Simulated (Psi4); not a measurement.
Intended: titanium atom (Ti), triplet, M06-L/def2-SV(P) (Psi4 1.11).

Here is a job for Psi4.
```
memory 2 GB

molecule {
0 3
  Ti    0.00000000    0.00000000    0.00000000
}

set basis def2-sv(p)
set reference uks
set scf_type rijcosx

energy('m06-l')
print_variables()
```

What the program printed (banner, timings and long lists left out):

```
Traceback (most recent call last):
  File "psi4", line 375, in <module>
  File "<string>", line 22, in <module>

RuntimeError:
Fatal Error: RIJCOSX is not a valid choice
The most recent 5 function calls were:

psi::PsiException::PsiException(std::__cxx11::basic_string<char, std::char_traits<char>, std::allocator<char> >, char const*, int)
psi::Data::assign(std::__cxx11::basic_string<char, std::char_traits<char>, std::allocator<char> >)
psi::Options::set_global_str(std::__cxx11::basic_string<char, std::char_traits<char>, std::allocator<char> > const&, std::__cxx11::basic_string<char, std::char_traits<char>, std::allocator<char> > const&)

Printing out the relevant lines from the Psithon --> Python processed input file:
      Ti    0.00000000    0.00000000    0.00000000
    """)
    core.IO.set_default_namespace("")
    core.set_global_option("BASIS", "def2-sv(p)")
    core.set_global_option("REFERENCE", "uks")
--> core.set_global_option("SCF_TYPE", "rijcosx")
    energy('m06-l')
    print_variables()

!----------------------------------------------------------------------------------!
!                                                                                  !
! Fatal Error: RIJCOSX is not a valid choice                                       !
! The most recent 5 function calls were:                                           !
! psi::PsiException::PsiException(std::__cxx11::basic_string<char,                 !
!     std::char_traits<char>, std::allocator<char> >, char const*, int)            !
! psi::Data::assign(std::__cxx11::basic_string<char, std::char_traits<char>,       !
!     std::allocator<char> >)                                                      !
! psi::Options::set_global_str(std::__cxx11::basic_string<char,                    !
!     std::char_traits<char>, std::allocator<char> > const&,                       !
!     std::__cxx11::basic_string<char, std::char_traits<char>,                     !
!     std::allocator<char> > const&)                                               !
!                                                                                  !
!----------------------------------------------------------------------------------!
```

What went wrong, and how is it mended?

scf_type has a value that isn't offered. The program stops before any SCF cycle: `Fatal Error: RIJCOSX is not a valid choice`. Mend: df, pk, direct or cd, or the default.
```diff
 set reference uks
-set scf_type rijcosx
```
The mended run converges to -849.18032 Eh.
